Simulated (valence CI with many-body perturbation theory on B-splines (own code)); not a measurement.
**Bh25+: what each term of the Hamiltonian does**

Calculated by valence CI with perturbative core correlation (CI+MBPT): four valence electrons over a frozen Dirac-Fock core [Xe] 4f14 5d10, radial functions for each j: 8 s, 8 p, 9 d, 9 f, 6 g, 3 h, 2 i, with the one-electron correlation potential Σ1 (screened to all orders), the two-electron term Σ2, the three-electron term Σ3, Breit, model QED; selected single and double excitations, second order for the rest (own B-spline code, finite nucleus).

No measured levels were compared; by estimate terms of the open shell hold to a few per cent of their energy, and close levels can change places; configurations with another count of f electrons can be misplaced by thousands of cm⁻¹. Core correlation moves these levels by up to 21000 cm⁻¹, and in measured spectra 5 to 20 % of such shifts remained as error; rates that hang on mixing are uncertain with them. The start configuration was taken from a lighter ion of the sequence.

Each rung adds one term. CI alone is the Dirac-Coulomb CI over the frozen core; QED comes last and gives the full result, which names the levels. Energies are above (5f5/2^2 6s^2) J=4 on the same rung, in eV.

Levels are named by their leading jj configuration (3d3/2^4 stands for four electrons in 3d with j = 3/2), which in mixed levels can hold well under half, so a name can repeat and another be missing. Letters in brackets count levels of one name in rising energy.

```tsv
Level	CI alone	Σ1	Σ2	Σ3	Breit	QED	Full
(5f5/2^3 6s) J=4	3.896	+0.3438	-1.5266	+0.0290	-0.5662	-0.6094	1.567
(5f5/2^2 6s^2) J=2	1.709	+0.0087	-0.0705	+0.0033	+0.0170	+0.0011	1.668
(5f5/2^3 6s) J=5	5.159	+0.3501	-1.3964	+0.0128	-0.5812	-0.6107	2.933
(5f5/2^3 6s) J=1	7.131	+0.3536	-1.5963	+0.0431	-0.5392	-0.6091	4.783
(5f5/2^3 6s) J=2 [a]	7.644	+0.3550	-1.5324	+0.0482	-0.5444	-0.6097	5.361
(5f5/2 5f7/2 6s^2) J=5	5.610	+0.1463	+0.0760	-0.0066	-0.1542	+0.0237	5.695
(5f5/2^2 6s^2) J=0	6.462	+0.0298	-0.2827	+0.0199	+0.0202	-0.0117	6.237
(5f5/2^3 6s) J=2 [b]	8.924	+0.3647	-1.6704	+0.0416	-0.5473	-0.6074	6.506
(5f5/2 5f7/2 6s^2) J=4	6.527	+0.1476	+0.1149	-0.0006	-0.1455	+0.0245	6.667
(5f5/2 5f7/2 6s^2) J=3	6.598	+0.1489	+0.0436	-0.0014	-0.1333	+0.0235	6.679
(5f5/2^2 5f7/2 6s) J=6 [a]	9.335	+0.4905	-1.3381	+0.0290	-0.7311	-0.5869	7.199
(5f5/2^3 6s) J=3	9.646	+0.3734	-1.5796	+0.0337	-0.5613	-0.6073	7.305
(5f5/2^2 5f7/2 6s) J=5 [a]	9.832	+0.4706	-1.3663	+0.0108	-0.7013	-0.5919	7.654
(5f5/2 5f7/2 6s^2) J=6	8.865	+0.1790	-0.1027	-0.0049	-0.2004	+0.0261	8.762
(5f5/2^4) J=4	13.623	+0.6829	-3.0560	-0.0505	-1.1101	-1.2117	8.878
(5f5/2^2 5f7/2 6s) J=4 [a]	11.140	+0.4800	-1.4167	+0.0091	-0.6971	-0.5892	8.926
(5f5/2 5f7/2 6s^2) J=2	9.155	+0.1525	-0.1227	+0.0043	-0.1269	+0.0206	9.083
(5f5/2^2 5f7/2 6s) J=2 [a]	11.387	+0.4907	-1.4517	+0.0702	-0.6816	-0.5867	9.228
(5f5/2^2 5f7/2 6s) J=3 [a]	11.597	+0.4886	-1.4868	+0.0262	-0.6917	-0.5870	9.346
(5f5/2^2 5f7/2 6s) J=5 [b]	11.693	+0.4844	-1.2936	-0.0063	-0.7143	-0.5913	9.572
(5f5/2^2 5f7/2 6s) J=7 [a]	11.831	+0.5234	-1.4045	+0.0276	-0.7811	-0.5826	9.614
(5f5/2 5f7/2 6s^2) J=1	10.401	+0.1581	-0.2285	+0.0162	-0.1095	+0.0188	10.256
(5f5/2^2 5f7/2 6s) J=1 [a]	12.774	+0.4833	-1.4825	+0.0673	-0.6676	-0.5899	10.584
(5f5/2^2 5f7/2 6s) J=6 [b]	12.941	+0.4914	-1.5016	+0.0066	-0.7413	-0.5899	10.606
(5f5/2^2 5f7/2 6s) J=4 [b]	12.807	+0.5014	-1.3709	+0.0084	-0.7167	-0.5866	10.643
(5f5/2^2 5f7/2 6s) J=2 [b]	12.980	+0.4856	-1.4476	+0.0454	-0.6797	-0.5902	10.793
(5f5/2^2 5f7/2 6s) J=3 [b]	13.302	+0.4831	-1.4559	+0.0164	-0.6807	-0.5910	11.074
(5f5/2^2 5f7/2 6s) J=4 [c]	13.363	+0.5021	-1.5082	+0.0235	-0.7023	-0.5870	11.091
(5f5/2^4) J=2	15.946	+0.6768	-3.1312	-0.0096	-1.0766	-1.2124	11.193
(5f5/2^2 5f7/2 6s) J=8	13.584	+0.5301	-1.5006	+0.0217	-0.8030	-0.5831	11.249
(5f5/2^2 5f7/2 6s) J=0	14.005	+0.4921	-1.6506	+0.0833	-0.6751	-0.5877	11.667
```

The middle columns are the shifts that each term adds.

How does the ionisation energy move along the ladder, and which term matters most?

CI alone 620.02, + Σ1 623.20, + Σ2 624.50, + Σ3 624.41, + Breit 623.80, + QED 623.29 eV. The largest step is Σ1, 3.18 eV.

Time and hardware: the run behind this needed 8 min of wall time on one thread of Arm Neoverse V1. The host was shared, so the time is rough.
